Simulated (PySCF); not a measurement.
# How methods differ on the excitation energy of Rn⁺

Rn⁺ [Xe] 4f14 5d10 6s2 6p5 (2P) → Rn⁺ [Xe] 4f14 5d10 6s1 6p5 7s1 (4P), as a difference of total energies. Computed with PySCF 2.14 in aug-cc-pVQZ-PP with ECP60MDF, with scalar relativity through the core potential. Correlated levels: valence: 5s2 5p6 5d10 frozen. The calculations carry no spin-orbit coupling.

```json
{"method": "UHF", "excitation energy (eV)": "26.303"}
{"method": "PBE", "excitation energy (eV)": "25.388"}
{"method": "PBE0", "excitation energy (eV)": "25.871"}
{"method": "r2SCAN", "excitation energy (eV)": "25.908"}
{"method": "r2SCAN0", "excitation energy (eV)": "26.205"}
{"method": "M06-L", "excitation energy (eV)": "26.001"}
{"method": "MN15", "excitation energy (eV)": "26.324"}
{"method": "PBEsol", "excitation energy (eV)": "25.529"}
{"method": "SCS-MP2 (valence)", "excitation energy (eV)": "26.394"}
```

Q: Estimate what MP2 (valence) gives.

A: 26.257 eV, closest to UHF among the rows shown.

Q: Estimate what LDA gives.

A: 25.705 eV, closest to PBE0 among the rows shown.

The upper state lies above the first ionisation limit, where it may autoionise and the basis confines it. A Rydberg-like electron needs more diffuse functions than a valence basis has.

The promoted electron is Rydberg-like, and one or two diffuse shells describe it only roughly, which tends to raise the upper state.
